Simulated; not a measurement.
Species: CH$_{4}$S$_{3}$, SMILES `CSSS` (C–S–S–S torsion 83°, S–S–S–H torsion -91°) (charge 0, multiplicity 1), formula CH4S3.

Problem. How many basis functions does frozen-core CCSD(T)/cc-pVTZ // B3LYP-D3(BJ)/def2-TZVP run with an electronic-structure code use, how many core orbitals are frozen, and how many electrons are correlated?

Solution. 188 basis functions and 16 frozen orbitals, which leaves 26 correlated electrons. Core time is of the order of minutes.
